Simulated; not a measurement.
Reactions of CH9B2NSi (`BCB(N)[SiH3]`).

Calculated with an electronic-structure code (gas phase, PBE0-D4/def2-TZVP geometries, no zero-point term in ΔE). CCSD(T)/CBS adds triple-zeta CCSD(T) − MP2 to the extrapolated MP2 energy (def2 sets, frozen cores). This one scheme is used for every species. For As outer-core shells are correlated without core-valence functions, which leaves a few kJ/mol of doubt a bond. Scalar relativity is left out up to krypton. One conformer a species, not always the lowest.

```
                                                                reaction  MP2/CBS(def2) (kJ/mol)
                 `BCB(N)[SiH3]` + `OB(Cl)Cl` → `[SiH3]OB(Cl)Cl` + `BCBN`                    -112
   `BCB(N)[SiH3]` + `[SiH3]N[SiH3]` → `BN([SiH3])[SiH3]` + `CB(N)[SiH3]`                    -110
                           `BCB(N)[SiH3]` + `CF` → `NB([SiH3])CF` + `BC`                      11
                     `BCB(N)[SiH3]` + `CB(O)F` → `CB(F)O[SiH3]` + `BCBN`                    -107
       `BCB(N)[SiH3]` + `C=C([SiH3])S` → `BSC(=C)[SiH3]` + `CB(N)[SiH3]`                     -94
                   `BCB(N)[SiH3]` + `CS[Si]O` → `CS[Si]O[SiH3]` + `BCBN`                    -114
                         `BCB(N)[SiH3]` + `OCO` → `BOCO` + `CB(N)[SiH3]`                    -122
       `BCB(N)[SiH3]` + `C[Si](N)(O)F` → `BN[Si](C)(O)F` + `CB(N)[SiH3]`                    -119
`BCB(N)[SiH3]` + `[CH2]1[NH][AlH]1` → `B[N]1[CH2][AlH]1` + `CB(N)[SiH3]`                    -124
                `BCB(N)[SiH3]` + `OC[AsH2]` → `B[AsH]CO` + `CB(N)[SiH3]`                     -13
```

Task: Give the CCSD(T)/CBS values in the same order. (An estimate is asked.)

Result: The calculation gave: -105, -110, 8, -101, -92, -108, -123, -120, -123, -12 kJ/mol.

Largest T1 diagnostic: 0.015, for `[CH2]1[NH][AlH]1`.

Wall-clock times of runs on species here (5 to 14 atoms): PBE0-D4/def2-TZVP relaxation (24 runs), 4.2 to 85 s each on 2 to 4 threads, plus one NVIDIA H100 GPU for one of the runs; PBE0-D4/def2-TZVP vibrational analysis (19 runs), 7.5 s to 3.9 min each on 2 to 4 threads. They ran on various AMD EPYC, Arm Neoverse and Intel Xeon processors (where recorded). Some hosts and some GPUs were shared with other jobs. The program was a development build.
